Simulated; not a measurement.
A set of 12 reactions (ligand exchange), with CCSD(T)/CBS values in kJ/mol:

```csv
reaction,ΔE
`CN([SiH2]O)[SiH2]F` + HCl → `CN([SiH2]O)[SiH2]Cl` + H–F,47.1
`[AlH2][C@H]1[SiH2][Si@@H]1S` + HI → `[AlH2][I]` + `S[SiH]1C[SiH2]1`,-114.4
`P[Se][SiH2][SeH]` + PH₃ → `P[SiH2][SeH]` + `P[SeH]`,46.4
`[SiH3][SiH2][GeH3]` + `O=C(O)O` → `O=C(O)O[SiH2][SiH3]` + GeH₄,-55.2
`SCOBCl` + H–F → `FBOCS` + HCl,-52.5
`CO[SiH](O)[SiH2]O` + HBr → `CO[SiH](O)Br` + `O[SiH3]`,-132.2
`CS[Si](F)(F)Cl` + H₂S → `F[Si](F)(S)Cl` + CH₃SH,5.2
`C=C(Cl)O[SiH3]` + `[OH][In]([F])[F]` → `[F][In]([F])[O][SiH3]` + `C=C(O)Cl`,-9.6
`O=C[SiH](O)S` + CH₃OH → `CO[SiH](O)S` + `C=O`,-121.6
`[CH3][In]([F])[O][Si](O)(O)O` + NH₃ → `N[Si](O)(O)O` + `[CH3][In]([OH])[F]`,105.4
`C[SiH2][NH][SnH3]` + H–F → `C[SiH2]F` + `[NH2][SnH3]`,-70.3
`[F][Zr]([F])([Cl])[Cl]` + H₂S → `[F][Zr]([SH])([Cl])[Cl]` + H–F,78.3
```

Computed with an electronic-structure code on PBE0-D4/def2-TZVP structures; ΔE is electronic, products minus reactants. CCSD(T)/CBS adds triple-zeta CCSD(T) − MP2 to the extrapolated MP2 energy (def2 sets, frozen cores). This one scheme is used for every species. DFT in def2-TZVPP. Elements past krypton have def2 core potentials. For Br, Ge, I, In, Se, Sn, Zr outer-core shells are correlated without core-valence functions, which leaves a few kJ/mol of doubt a bond. Scalar relativity is left out up to krypton. One conformer a species, not always the lowest. Close contacts that the SMILES don't draw, and that count in the energies: O···In 2.38 Å in `[CH3][In]([F])[O][Si](O)(O)O`.

**Question.** Give the mean, mean absolute and largest difference (level minus CCSD(T)/CBS, kJ/mol) for: PBE-D4, r2SCAN-D4, PBE0-D4, ωB97M-V, r2SCAN, HF/def2-TZVPP, MP2/def2-TZVPP, CCSD/def2-TZVPP, CCSD(T)/def2-TZVPP, HF/def2-QZVPP, MP2/def2-QZVPP, SCS-MP2/def2-QZVPP, HF/CBS(def2), CCSD/CBS(def2). (An estimate is asked.)

**Answer.** The calculation gave: 
| level | mean | mean absolute | largest |
| --- | --- | --- | --- |
| PBE-D4 | 3.3 | 9.0 | 18.2 |
| r2SCAN-D4 | 0.1 | 4.3 | -11.4 |
| PBE0-D4 | 1.2 | 5.4 | 14.6 |
| ωB97M-V | -0.5 | 3.8 | 14.2 |
| r2SCAN | -0.4 | 5.2 | -14.1 |
| HF/def2-TZVPP | -9.0 | 15.5 | -24.6 |
| MP2/def2-TZVPP | -1.2 | 2.8 | -7.5 |
| CCSD/def2-TZVPP | -0.8 | 4.0 | 7.6 |
| CCSD(T)/def2-TZVPP | 0.3 | 2.4 | 4.6 |
| HF/def2-QZVPP | -9.2 | 16.3 | -25.3 |
| MP2/def2-QZVPP | -1.5 | 3.6 | -10.2 |
| SCS-MP2/def2-QZVPP | -2.2 | 3.9 | -8.2 |
| HF/CBS(def2) | -9.2 | 16.4 | -25.4 |
| CCSD/CBS(def2) | -1.1 | 2.4 | 4.8 |

The largest T1 diagnostic in the set is 0.018, for `[OH][In]([F])[F]` (customary mark 0.02).

CCSD(T)/CBS is a level of theory with its own doubt, and the functionals carry their triple-zeta basis error, so these figures describe this set and don't rank the functionals.

Wall times of runs on species here (2 to 14 atoms): PBE-D4/def2-TZVPP single point (43 runs), 0.2 to 16 s each on 2 to 4 threads, plus one NVIDIA H100 GPU for 5 of the runs; B97M-V/def2-TZVPP single point (33 runs), 0.45 to 33 s each on 2 to 4 threads, plus one NVIDIA H100 GPU for 2 of the runs; MP2/def2-QZVPP single point (31 runs), 3.3 to 74 s each on 2 to 4 threads, plus one NVIDIA H100 GPU for 6 of the runs; PBE0-D4/def2-TZVP vibrational analysis (33 runs), 1.2 s to 7.7 min each on 2 to 4 threads, plus one NVIDIA H100 GPU for 2 of the runs. They ran on various AMD EPYC, Arm Neoverse and Intel Xeon processors (where recorded). Some hosts and some GPUs were shared, so the times are rough. The program was a development build.
